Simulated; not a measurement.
Consider the formal exchange of groups at a C–O bond: `CC(Cl)OBF` + ethane → `CCC(C)Cl` + `OBF`.

Isolated molecules relaxed with PBE0-D4/def2-TZVP; ΔE leaves out vibrations. CCSD(T)/CBS is the MP2 limit (def2-TZVPP, def2-QZVPP) plus CCSD(T) − MP2 in def2-TZVPP, frozen cores. This one scheme is used for every species. One conformer a species, not always the lowest.

| species | CCSD(T)/CBS(def2) energy (Eh) |
| --- | --- |
| `CC(Cl)OBF` | -738.76034 |
| `CC` | -79.71954 |
| `CCC(C)Cl` | -617.42376 |
| `OBF` | -201.07426 |

Question: Work out ΔE.

Answer: ΔE = (-617.42376) + (-201.07426) − (-738.76034) − (-79.71954) = -0.01814 Eh = -47.6 kJ/mol.

Largest T1 diagnostic among the species: 0.013.

In def2-TZVPP, CCSD(T) changes the Hartree–Fock value by −12.3 kJ/mol (the triples alone add −0.5 kJ/mol) and MP2 changes it by −19.2 kJ/mol. From PBE to PBE0 (25 % exact exchange), in def2-TZVPP and without D4, ΔE moves by −3.3 kJ/mol.

Wall times of runs on species here: CCSD(T)/def2-QZVPP single point (2 runs), 80 s to 4.8 min each. They ran on 2 threads (processor not recorded). Development build of the program.
